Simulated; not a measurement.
Values are calculated unless marked as measured or tabulated.
Species: Hg+. Configuration: [Xe] 4f14 5d10 6s1.

Code: a radial shooting solver on a logarithmic mesh with Libxc functionals. Model: Dirac Kohn-Sham, PBE, spin-unpolarised, spherical densities, point nucleus.

Energy parts (hartree):
total: -19661.7610
kinetic: 22694.1532
electron-nucleus: -49590.9164
Hartree: 7608.4912
exchange-correlation: -373.4890

Orbitals (lengths in bohr, moments of r in powers of bohr; r(max) is where P^2 peaks):
| orbital | occ. | eigenvalue (hartree) | <r^4> | <r^2> | r(max) | <1/r> | small-component weight |
|---|---|---|---|---|---|---|---|
| 1s1/2 | 2 | -3052.300 | 3.990e-07 | 0.0003806 | 0.01022 | 97.68 | 9.27e-02 |
| 2s1/2 | 2 | -540.7761 | 0.00005783 | 0.005737 | 0.05934 | 24.05 | 2.13e-02 |
| 2p1/2 | 2 | -518.7582 | 0.00003430 | 0.004054 | 0.04362 | 23.99 | 2.14e-02 |
| 2p3/2 | 4 | -447.1672 | 0.00005386 | 0.005240 | 0.05111 | 19.41 | 1.89e-02 |
| 3s1/2 | 2 | -128.5647 | 0.002098 | 0.03723 | 0.1670 | 8.822 | 7.12e-03 |
| 3p1/2 | 2 | -118.6706 | 0.001827 | 0.03392 | 0.1558 | 8.730 | 7.06e-03 |
| 3p3/2 | 4 | -102.8127 | 0.002547 | 0.04031 | 0.1710 | 7.537 | 6.36e-03 |
| 3d3/2 | 4 | -86.47586 | 0.001683 | 0.03086 | 0.1330 | 7.435 | 6.24e-03 |
| 3d5/2 | 6 | -83.07897 | 0.001859 | 0.03260 | 0.1372 | 7.165 | 6.05e-03 |
| 4s1/2 | 2 | -28.52557 | 0.04677 | 0.1799 | 0.3762 | 3.736 | 2.43e-03 |
| 4p1/2 | 2 | -24.28691 | 0.04977 | 0.1833 | 0.3742 | 3.625 | 2.33e-03 |
| 4p3/2 | 4 | -20.45800 | 0.06864 | 0.2154 | 0.4053 | 3.212 | 2.06e-03 |
| 4d3/2 | 4 | -13.54261 | 0.08119 | 0.2264 | 0.3976 | 3.011 | 1.86e-03 |
| 4d5/2 | 6 | -12.82895 | 0.08946 | 0.2377 | 0.4071 | 2.916 | 1.79e-03 |
| 4f5/2 | 6 | -3.93131 | 0.1555 | 0.2773 | 0.3644 | 2.553 | 1.42e-03 |
| 4f7/2 | 8 | -3.77725 | 0.1647 | 0.2852 | 0.3689 | 2.516 | 1.39e-03 |
| 5s1/2 | 2 | -4.66524 | 1.213 | 0.9142 | 0.8286 | 1.523 | 6.22e-04 |
| 5p1/2 | 2 | -3.26910 | 1.715 | 1.069 | 0.8736 | 1.396 | 5.36e-04 |
| 5p3/2 | 4 | -2.59856 | 2.539 | 1.294 | 0.9528 | 1.243 | 4.50e-04 |
| 5d3/2 | 4 | -0.73454 | 10.90 | 2.433 | 1.142 | 0.9199 | 2.56e-04 |
| 5d5/2 | 6 | -0.66571 | 13.14 | 2.652 | 1.179 | 0.8808 | 2.36e-04 |
| 6s1/2 | 1 | -0.54093 | 80.04 | 7.157 | 2.141 | 0.5074 | 8.04e-05 |
| 6p1/2 | 0 | -0.30699 | 222.5 | 11.68 | 2.629 | 0.3943 | 4.68e-05 |
| 6p3/2 | 0 | -0.26269 | 338.4 | 14.49 | 2.961 | 0.3496 | 3.70e-05 |

The highest occupied level is 6s1/2 at -14.719 eV. The density falls to 0.001 e/bohr^3 at r = 3.90 bohr. Summed over all electrons, <r^2> = 50.47 bohr^2, which gives a Langevin (diamagnetic) susceptibility term of -40 x 10^-6 cm^3/mol.

Cost: the calculation behind this took 0.21 s of wall time on one thread of Arm Neoverse V2. The host was shared with other jobs, which can slow a run.
